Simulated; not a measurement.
Species: the praseodymium ion Pr2+. Configuration: [Xe] 4f2 6p1 (not the ground configuration). Method: scalar-relativistic Kohn-Sham, LDA (Slater exchange, Perdew-Wang correlation), spin-polarised, spherical densities, point nucleus; open shells are filled with parallel spins first (spin-orbit coupling, left out, can overturn this in heavy ions); computed with a radial shooting solver on a logarithmic mesh with Libxc functionals.

Local quantities along the radius. ELF = 1/(1 + alpha^2) is the electron localisation function; alpha = (tau - tau_W)/tau_unif compares the Pauli kinetic energy density with that of the uniform gas (summed over spins). tau is taken from the large components.

```
   r/bohr * ELF (the largest magnitude, 0.999, reaches the edge; | marks zero)
 0.002484 |                                                      *
 0.003367 |                                                      *
 0.004563 |                                                      *
 0.006234 |                                                      *
 0.008448 |                                                      *
  0.01145 |                                                     *
  0.01552 |                                                   *
   0.0212 |                                        *
  0.02873 |                      *
  0.03894 |                  *
  0.05277 |                              *
  0.07209 |                                        *
  0.09771 |                                *
   0.1324 |                 *
   0.1795 |                              *
   0.2452 |                                         *
   0.3323 |                     *
   0.4503 |                *
   0.6103 |                                        *
   0.8338 |                             *
     1.13 |               *
    1.531 |                                    *
    2.076 |                                   *
    2.836 |   *
    3.843 |           *
    5.208 |                     *
    7.058 |    *
    9.643 *
```

On this mesh the ELF has minima near r = 0.033, 0.13, 0.39, 1.1, 3.3 bohr, which separate the shells, and maxima near 0.072 (0.75), 0.25 (0.75), 0.61 (0.75), 1.8 (0.74), 4.5 (0.40).

Cost: the run behind this took 0.39 s (wall time) on one thread (processor not recorded).
